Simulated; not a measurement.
Reactions of C₈H₁₈S, SMILES `CCCCSCCCC`.

Computed with an electronic-structure code on PBE0-D4/def2-TZVP structures; ΔE is electronic, products minus reactants. CCSD(T)/CBS is the MP2 limit (def2-TZVPP, def2-QZVPP) plus CCSD(T) − MP2 in def2-TZVPP, frozen cores. This one scheme is used for every species. Each species was taken in one conformer, which may not be the lowest.

| reaction | CCSD(T)/CBS(def2) (kcal/mol) |
| --- | --- |
| `CCCCSCCCC` + `BO` → `BOCCC` + `CCCCSC` | 9.6 |
| `CCCCSCCCC` + `CC(C)N` → `CCCCNC(C)C` + `CCCCS` | ? |
| `CCCCSCCCC` + H₂O → `CCCO` + `CCCCSC` | 12.5 |
| `CCCCSCCCC` + HCl → `CCCCCl` + `CCCCS` | 3.4 |

Fill in the missing values. (An estimate is asked.)

Computed: `CCCCSCCCC` + `CC(C)N` → `CCCCNC(C)C` + `CCCCS`: +7.5 kcal/mol.

Largest T1 diagnostic: 0.014, for `BO`.

Wall times of runs on species here: PBE0-D4/def2-TZVP vibrational analysis (7 runs), 0.8 s to 4.7 min each. They ran on 2 to 4 threads of various Arm Neoverse and Intel Xeon processors (where recorded). Some shared hosts; development build.
